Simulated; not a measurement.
Values are calculated unless marked as measured or tabulated.
Cd2+, 46 electrons, occupied as [Kr] 4d10 (the NIST ground configuration). Level of theory: Dirac Kohn-Sham, exchange-only LDA, spin-unpolarised, spherical densities, finite nucleus; Fermi nuclear charge, rms radius 4.6087 fm (a radial shooting solver on a logarithmic mesh with Libxc functionals).

Unscreened Slater integrals over Kohn-Sham orbitals (cm^-1). Large and small components are both included. Empty in this configuration: 5s1/2.

| integral | value |
|---|---|
| F0(4d5/2,4d5/2) | 157440 |
| F2(4d5/2,4d5/2) | 77696 |
| F4(4d5/2,4d5/2) | 50596 |
| F0(4d5/2,4d3/2) | 158520 |
| F2(4d5/2,4d3/2) | 78237 |
| G2(4d5/2,4d3/2) | 78190 |
| G4(4d5/2,4d3/2) | 50933 |
| F0(4d5/2,4p3/2) | 176490 |
| F2(4d5/2,4p3/2) | 86555 |
| G1(4d5/2,4p3/2) | 109180 |
| G3(4d5/2,4p3/2) | 66570 |
| F0(4d5/2,4p1/2) | 178630 |
| G3(4d5/2,4p1/2) | 65977 |
| F0(4d5/2,5s1/2) | 96935 |
| G2(4d5/2,5s1/2) | 16318 |
| F0(4d3/2,4d3/2) | 159620 |
| F2(4d3/2,4d3/2) | 78806 |
| F0(4d3/2,4p3/2) | 177990 |
| F2(4d3/2,4p3/2) | 87634 |
| G1(4d3/2,4p3/2) | 110810 |
| G3(4d3/2,4p3/2) | 67607 |
| F0(4d3/2,4p1/2) | 180190 |
| G1(4d3/2,4p1/2) | 110170 |
| F0(4d3/2,5s1/2) | 97146 |
| G2(4d3/2,5s1/2) | 15773 |
| F0(4p3/2,4p3/2) | 203580 |
| F2(4p3/2,4p3/2) | 106280 |
| F0(4p3/2,4p1/2) | 206890 |
| G2(4p3/2,4p1/2) | 107650 |
| F0(4p3/2,5s1/2) | 100330 |
| G1(4p3/2,5s1/2) | 6675.2 |
| F0(4p1/2,4p1/2) | 210400 |
| F0(4p1/2,5s1/2) | 100670 |
| G1(4p1/2,5s1/2) | 6293.4 |
| F0(5s1/2,5s1/2) | 80015 |

Timing: the calculation behind this needed 0.1 s (wall time) on one thread (processor not recorded).
